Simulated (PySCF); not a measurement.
# `CC1=CC[C@@H](Cl)[C@H]1CO`, C7H11ClO

Cartesian coordinates in Å; atom numbers follow the order of the lines, from 1:
```xyz
20

C    -1.567    1.813   -0.169
C    -0.965    0.467    0.032
C    -1.560   -0.713   -0.083
C    -0.634   -1.854    0.222
C     0.530   -1.139    0.918
Cl    2.080   -1.984    0.659
C     0.495    0.311    0.397
C     1.391    0.563   -0.834
O     2.725    0.823   -0.498
H    -2.623    1.725   -0.410
H    -1.459    2.411    0.735
H    -1.066    2.343   -0.977
H    -2.585   -0.879   -0.361
H    -1.090   -2.612    0.859
H    -0.307   -2.344   -0.699
H     0.379   -1.142    2.000
H     0.805    1.019    1.170
H     1.311   -0.287   -1.525
H     1.043    1.459   -1.353
H     3.092    0.030   -0.084
```

Level of theory: GIAO B3LYP/pcSseg-1 magnetisability, rotational g tensor and spin-rotation constants, non-relativistic, gas phase in PySCF. Geometry: GFN2-xTB.

Give the nuclear spin-rotation constants along the inertial axes (H = +C I·J) beside the isotropic shieldings.

Rotational constants 1.9494, 1.1521, 0.7862 GHz. A star marks the isotopologue with that one atom substituted, in its own axes.
```
atom  isotope  Caa (kHz)  Cbb (kHz)  Ccc (kHz)  mean (kHz)  σ (ppm)
 Cl6     35Cl      0.156      0.297      0.168       0.207    836.1
 H10       1H     -0.018     -0.085     -0.084      -0.062     29.9
 H11       1H     -0.204     -0.120      0.012      -0.104     30.0
 H12       1H     -0.207     -0.009     -0.061      -0.092     29.9
 H13       1H      0.024     -0.051     -0.077      -0.035     26.5
 H14       1H     -0.213      0.041     -0.079      -0.084     29.1
 H15       1H     -0.176     -0.130      0.021      -0.095     29.1
 H16       1H     -0.199     -0.097      0.034      -0.087     27.1
 H17       1H     -0.221     -0.094      0.014      -0.100     29.3
 H18       1H     -0.178     -0.080      0.013      -0.082     27.7
 H19       1H     -0.037     -0.042     -0.077      -0.052     28.1
 H20       1H     -0.021     -0.100     -0.087      -0.070     29.2
  C1     13C*      0.273      0.183      0.117       0.191    163.2
  C2     13C*      1.030      0.360      0.168       0.519     31.5
  C3     13C*      0.921      0.331      0.159       0.471     51.0
  C4     13C*      0.307      0.255      0.160       0.241    134.3
  C5     13C*      0.372      0.251      0.212       0.278    112.8
  C7     13C*      0.407      0.259      0.175       0.280    118.8
  C8     13C*      0.399      0.268      0.181       0.283    115.2
  O9     17O*     -0.201     -0.099     -0.068      -0.123    284.6
```
For the geometry as given, no vibrational averaging.

Timing: the PySCF run behind this (20 atoms in its input) needed 59 s on one thread of Intel Xeon 6975P-C, with a peak memory of 1 GiB. The host was shared with other jobs, which can slow a run.
